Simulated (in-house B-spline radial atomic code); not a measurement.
Radial electron density of the rutherfordium ion Rf²⁺, [Rn] 5f14 7s2. All numbers are computed (scalar-relativistic (X2C) wB97X, spin-polarised, spherical fractional occupations, exact exchange averaged over the configuration; Fermi nucleus of rms radius 5.95324 fm) with a radial B-spline atomic code at the basis-set limit, not measured.

One-electron X2C: radii and densities carry no picture-change correction, so inner-shell <1/r> comes out high (for 1s by about 2 % at Z = 33, 5 % at 54, 10 % at 75, 30 % at 118) and <r> low.

Columns: r (bohr), 4πr²n(r) (electrons per bohr), bar.

```
0.000192    14.43 ###
0.000242    18.77 ####
0.000305    24.11 #####
0.000385     30.7 ######
0.000484    38.57 ########
 0.00061    48.18 ##########
0.000769    59.64 ############
0.000969    73.04 ###############
 0.00122    88.31 ##################
 0.00154    105.4 ######################
 0.00194    123.5 ##########################
 0.00244    141.3 ##############################
 0.00307    157.4 #################################
 0.00387    169.6 ####################################
 0.00488    175.6 #####################################
 0.00615    173.4 ####################################
 0.00774    163.4 ##################################
 0.00975    148.7 ###############################
  0.0123    136.7 #############################
  0.0155      137 #############################
  0.0195    154.9 ################################
  0.0246    185.8 #######################################
  0.0309    210.1 ############################################
   0.039    208.3 ############################################
  0.0491    182.3 ######################################
  0.0619    165.8 ###################################
   0.078    185.1 #######################################
  0.0982    208.9 ############################################
   0.124    185.7 #######################################
   0.156    142.4 ##############################
   0.196    143.5 ##############################
   0.247    158.1 #################################
   0.312    119.6 #########################
   0.393    69.61 ###############
   0.495     58.8 ############
   0.623    57.31 ############
   0.785     42.9 #########
   0.989    27.79 ######
    1.25    16.84 ####
    1.57    8.739 ##
    1.98    3.779 #
    2.49    1.754 
    3.14   0.8975 
    3.95   0.3544 
    4.98  0.07597 
    6.27 0.007848 
     7.9 0.0003286 
    9.96 4.674e-06
```

On this grid the curve has 4 maxima, near 0.00488, 0.0309, 0.0982, 0.247 bohr.

The 5f down radial function P(r) = rR(r), positive near the nucleus:

| r (bohr) | P |
| --- | --- |
| 0.0155 | 0.001571 |
| 0.0246 | 0.007385 |
| 0.039 | 0.03115 |
| 0.0619 | 0.1116 |
| 0.0982 | 0.3085 |
| 0.156 | 0.5704 |
| 0.247 | 0.4977 |
| 0.393 | -0.2752 |
| 0.623 | -1.058 |
| 0.989 | -0.9774 |
| 1.57 | -0.4608 |
| 2.49 | -0.1201 |
| 3.95 | -0.01398 |

The calculation behind this needed 11 s of wall time on one thread (processor not recorded).
